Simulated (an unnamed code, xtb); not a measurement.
## Isomers of C4H5NO2 in order of energy

8 gas-phase structures of C4H5NO2, from a drawn sample of its isomers (lower ones may exist). Each was relaxed with GFN2-xTB; where two conformers were screened, the lower at r2SCAN-D4/def2-SVP is listed:

A. `[H]/N=C/C1=COCO1`, a singlet
B. `Cc1cc(O)on1`, a singlet
C. `Cc1nocc1O`, a singlet
D. `COc1ccno1`, a singlet
E. `OCc1cnco1`, a singlet
F. `N#CCCOC=O`, a singlet
G. `O=CNC1=COC1`, a singlet
H. `C=NC(=C)C(=O)O`, a singlet

Make a reasoned guess at their ranking by r2SCAN-D4/def2-SVP single-point energy.

Calculated order at r2SCAN-D4/def2-SVP: F (0.0), E (5.4), H (8.6), B (18.9), C (25.2), G (27.9), D (30.9), A (31.1) kcal/mol. Less than 1 kcal/mol parts D and A, so the order within that pair means little.

Energies above the lowest of each column, in kcal/mol; the last columns are at PBE0-D3(BJ)/def2-SVP geometries and were run for some of them only (a dash: not run or not comparable):

```json
{"structure": "F", "GFN2-xTB": "17.9", "HF/STO-3G": "1.0", "r2SCAN-D4/def2-SVP": "0.0", "PBE0-D3(BJ)/def2-SVP": "0.0", "CCSD(T)/def2-SVP + ΔMP2/def2-TZVPP": "0.0"}
{"structure": "E", "GFN2-xTB": "0.0", "HF/STO-3G": "0.0", "r2SCAN-D4/def2-SVP": "5.4", "PBE0-D3(BJ)/def2-SVP": "3.3", "CCSD(T)/def2-SVP + ΔMP2/def2-TZVPP": "10.6"}
{"structure": "H", "GFN2-xTB": "24.2", "HF/STO-3G": "49.6", "r2SCAN-D4/def2-SVP": "8.6", "PBE0-D3(BJ)/def2-SVP": "8.6", "CCSD(T)/def2-SVP + ΔMP2/def2-TZVPP": "–"}
{"structure": "B", "GFN2-xTB": "14.9", "HF/STO-3G": "2.3", "r2SCAN-D4/def2-SVP": "18.9", "PBE0-D3(BJ)/def2-SVP": "–", "CCSD(T)/def2-SVP + ΔMP2/def2-TZVPP": "–"}
{"structure": "C", "GFN2-xTB": "17.1", "HF/STO-3G": "7.6", "r2SCAN-D4/def2-SVP": "25.2", "PBE0-D3(BJ)/def2-SVP": "–", "CCSD(T)/def2-SVP + ΔMP2/def2-TZVPP": "–"}
{"structure": "G", "GFN2-xTB": "27.8", "HF/STO-3G": "44.5", "r2SCAN-D4/def2-SVP": "27.9", "PBE0-D3(BJ)/def2-SVP": "–", "CCSD(T)/def2-SVP + ΔMP2/def2-TZVPP": "–"}
{"structure": "D", "GFN2-xTB": "19.0", "HF/STO-3G": "4.5", "r2SCAN-D4/def2-SVP": "30.9", "PBE0-D3(BJ)/def2-SVP": "–", "CCSD(T)/def2-SVP + ΔMP2/def2-TZVPP": "–"}
{"structure": "A", "GFN2-xTB": "26.2", "HF/STO-3G": "20.4", "r2SCAN-D4/def2-SVP": "31.1", "PBE0-D3(BJ)/def2-SVP": "–", "CCSD(T)/def2-SVP + ΔMP2/def2-TZVPP": "–"}
```

CCSD(T)/def2-SVP + ΔMP2/def2-TZVPP puts F lowest of those it was run on; GFN2-xTB picks E, HF/STO-3G picks E. Some further structures that were screened fall inside this span and aren't listed. Flexible structures stand in one conformer each, not always the lowest. Frequencies (GFN2-xTB) were run for E, F alone. The ΔMP2 step shifts differences by up to 4.1 kcal/mol, which makes them less sure. ΔMP2 is the change of the MP2 energy from the smaller to the larger basis.

Over these structures GFN2-xTB departs from r2SCAN-D4/def2-SVP by 8.5 kcal/mol on average once a common shift is removed. The r2SCAN-D4/def2-SVP energy: about 2.3 s on a shared host (unnamed code).

Hardware for the timed run behind this: 2 threads of Intel Xeon at 2.7 GHz. The machine was shared, and the unnamed code was a development build.
